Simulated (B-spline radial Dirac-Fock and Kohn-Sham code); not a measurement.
## Relativistic shifts of the levels of Fr¹³⁺

System: the Fr¹³⁺ ion in the configuration 1s2 2s2 2p6 3s2 3p6 3d10 4s2 4p6 4d10 4f14 5s2 5p6 5d6.

Both columns are ΔSCF binding energies of the configuration average from a radial finite-basis atomic code: non-relativistic Hartree-Fock with a point nucleus, and Dirac-Fock with a finite nucleus and the Coulomb interaction alone, averaged over the two j levels with weights 2j+1.

| shell | Hartree-Fock (eV) | Dirac-Fock (eV) | shift (eV) | shift (%) |
| --- | --- | --- | --- | --- |
| 1s | 90193.2 | 101974.3 | +11781.12 | +13.06 |
| 2s | 15747.8 | 18964.3 | +3216.53 | +20.43 |
| 2p | 15185.9 | 16285.6 | +1099.70 | +7.24 |
| 3s | 4091.2 | 4911.2 | +819.95 | +20.04 |
| 3p | 3820.7 | 4134.2 | +313.55 | +8.21 |
| 3d | 3320.7 | 3295.8 | -24.97 | -0.75 |
| 4s | 1178.8 | 1396.4 | +217.61 | +18.46 |
| 4p | 1055.7 | 1135.1 | +79.37 | +7.52 |
| 4d | 828.3 | 820.0 | -8.36 | -1.01 |
| 4f | 515.4 | 489.1 | -26.29 | -5.10 |
| 5s | 407.4 | 459.8 | +52.31 | +12.84 |
| 5p | 357.5 | 374.7 | +17.17 | +4.80 |
| 5d | 274.7 | 271.8 | -2.86 | -1.04 |

Relativity binds 1s, 2s, 2p, 3s, 3p, 4s, 4p, 5s, 5p more strongly, among those listed most of all 2s in relative terms, and 3d, 4d, 4f, 5d more weakly, because the contracted s and p shells screen the nucleus better.

Values without a named source are computed, but for edge energies of neutral atoms, which are taken from tables.
